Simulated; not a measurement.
The numbers below are computed, except where a source is named.
How relativity changes the ionisation of neutral berkelium ([Rn] 5f9 7s2) to Bk+ ([Rn] 5f9 7s1). Spin-unpolarised spherical Kohn-Sham, PBEsol, point nucleus unless stated (finite: rms radius 5.8153 fm), a radial shooting solver on a logarithmic mesh with Libxc functionals. A level marked "c x" has the speed of light scaled by that factor and shares open shells by 2j + 1; other Dirac levels either fill j = l - 1/2 first or share by 2j + 1.

level                               E(Bk) (hartree)  E(Bk+) (hartree)  IE (eV)   HOMO  <r> HOMO (bohr)
non-rel.                                -29099.0305       -29098.8298    5.462     7s            4.701
scalar-rel.                             -32069.8755       -32069.6349    6.549     5f            1.250
scalar-rel., finite nucleus             -32040.5835       -32040.3433    6.536     5f            1.250
Dirac, 2j+1 shares                      -32221.4456       -32221.2041    6.572  5f7/2            1.285
Dirac, low j first                      -32221.5596       -32221.3186    6.558  5f7/2            1.294
Dirac, 2j+1 shares, finite nucleus      -32191.4465       -32191.2054    6.560  5f7/2            1.284
Dirac, c x 2                            -29718.3808       -29718.1738    5.633  7s1/2            4.557
Dirac, c x 3                            -29365.0653       -29364.8619    5.533  7s1/2            4.640

NIST Atomic Spectra Database: 6.198 eV (measured). The relativistic part of the total energy of Bk is -3092 hartree (Dirac, 2j+1 shares, finite nucleus), 11 % of the non-relativistic value. Spin polarisation and multiplet splitting of open shells are left out at every level.

Beside tabulated values, note that relativity, absent from the non-relativistic runs, is large for the heavy elements, and spin-unpolarised runs miss the spin-polarisation part of the exchange energy of open shells, and scalar-relativistic runs lack spin-orbit coupling.

Cost: 16 timed runs behind this needed 0.14 to 0.24 s of wall time each (median 0.21 s), on one thread of Arm Neoverse V2. The hosts were shared with other jobs.
